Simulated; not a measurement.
Reactions of `[CH3][AlH][SiH2][SnH3]`.

Computed with an electronic-structure code on PBE0-D4/def2-TZVP structures; ΔE is electronic, products minus reactants. CBS: MP2 limit from def2 TZ/QZ plus the TZ coupled-cluster correction, frozen cores. This one scheme is used for every species. Functionals use def2-TZVPP. Elements past krypton have def2 core potentials. For Br, Sn outer-core shells are correlated without core-valence functions, which leaves a few kJ/mol of doubt a bond. Scalar relativity is left out up to krypton. Each species was taken in one conformer, which may not be the lowest. Close contacts that the SMILES don't draw, and that count in the energies: H···Al 1.96 Å in `[AlH2][SiH2][CH2][SnH3]`; Br···Al 2.67 Å in `[CH3][AlH][SiH2]Br`.

```tsv
reaction	CCSD(T)/CBS(def2) (kJ/mol)
`[CH3][AlH][SiH2][SnH3]` + `FCS` → `FC[S][SnH3]` + `[CH3][AlH][SiH3]`	-19
`[CH3][AlH][SiH2][SnH3]` + `NCF` → `[CH3][AlH][CH2]F` + `N[SiH2][SnH3]`	?
`[CH3][AlH][SiH2][SnH3]` + `COC[SiH2]O` → `O[SiH2][SiH2][SnH3]` + `CO[CH2][AlH][CH3]`	?
`[CH3][AlH][SiH2][SnH3]` → `[AlH2][SiH2][CH2][SnH3]`	36
`[CH3][AlH][SiH2][SnH3]` + HBr → `[CH3][AlH][SiH2]Br` + `[SnH4]`	-56
`[CH3][AlH][SiH2][SnH3]` + `CC1=CO1` → `[SnH3][C]1=CO1` + `[CH3][AlH][SiH2]C`	?
`[CH3][AlH][SiH2][SnH3]` + CH₃OH → `CO[SiH2][SnH3]` + `[CH3][AlH2]`	-60
`[CH3][AlH][SiH2][SnH3]` + `CCN` → `CC[NH][SnH3]` + `[CH3][AlH][SiH3]`	49
`[CH3][AlH][SiH2][SnH3]` + H₂S → `S[SiH2][SnH3]` + `[CH3][AlH2]`	-35
`[CH3][AlH][SiH2][SnH3]` + `C[SiH3]` → `[CH3][AlH][SiH2]C` + `[SiH3][SnH3]`	19
```

(1) Fill in the missing values. (Best estimate.)

Largest T1 diagnostic: 0.029, for `CC1=CO1`, so its coupled-cluster energy is less sure.

Results:

(1) The calculation gave: `[CH3][AlH][SiH2][SnH3]` + `NCF` → `[CH3][AlH][CH2]F` + `N[SiH2][SnH3]`: -25.8 kJ/mol; `[CH3][AlH][SiH2][SnH3]` + `COC[SiH2]O` → `O[SiH2][SiH2][SnH3]` + `CO[CH2][AlH][CH3]`: +21.0 kJ/mol; `[CH3][AlH][SiH2][SnH3]` + `CC1=CO1` → `[SnH3][C]1=CO1` + `[CH3][AlH][SiH2]C`: +15.4 kJ/mol.

Wall times of runs on species here (2 to 14 atoms): PBE0-D4/def2-TZVPP single point (26 runs), 0.25 to 6 s each on 2 to 4 threads; PBE0-D4/def2-TZVP relaxation (26 runs), 0.6 to 74 s each on 2 to 4 threads, plus one NVIDIA H100 GPU for one of the runs; CCSD(T)/def2-TZVPP single point (26 runs), 0.3 s to 5.7 min each on 2 to 4 threads, plus one NVIDIA H100 GPU for one of the runs; PBE0-D4/def2-TZVP vibrational analysis (21 runs), 2.9 s to 3.9 min each on 2 to 4 threads. They ran on various AMD EPYC, Arm Neoverse and Intel Xeon processors (where recorded). Some hosts and some GPUs were shared, so the times are rough. The program was a development build.
